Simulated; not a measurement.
Task: The seaborgium ion Sg10+ is in [Hg] 5f12 6p4. Method: scalar-relativistic Kohn-Sham, PBEsol, spin-polarised, spherical densities, finite nucleus; Fermi nuclear charge, rms radius of each element as measured or else 0.836 A^(1/3) + 0.57 fm; computed with a radial shooting solver on a logarithmic mesh with Libxc functionals. Open shells are filled with parallel spins first. One electron is removed from 5d, 6p, 5f, 6s in turn, with full relaxation. Which removal costs least, and what does each cost?

Result: 6p 186.88 eV; 5f 193.93 eV; 6s 246.61 eV; 5d 362.65 eV. The 6p electron leaves first.

Cost: 5 timed runs behind this took 0.42 to 0.44 s of wall time each (median 0.43 s), on one thread (processor not recorded).
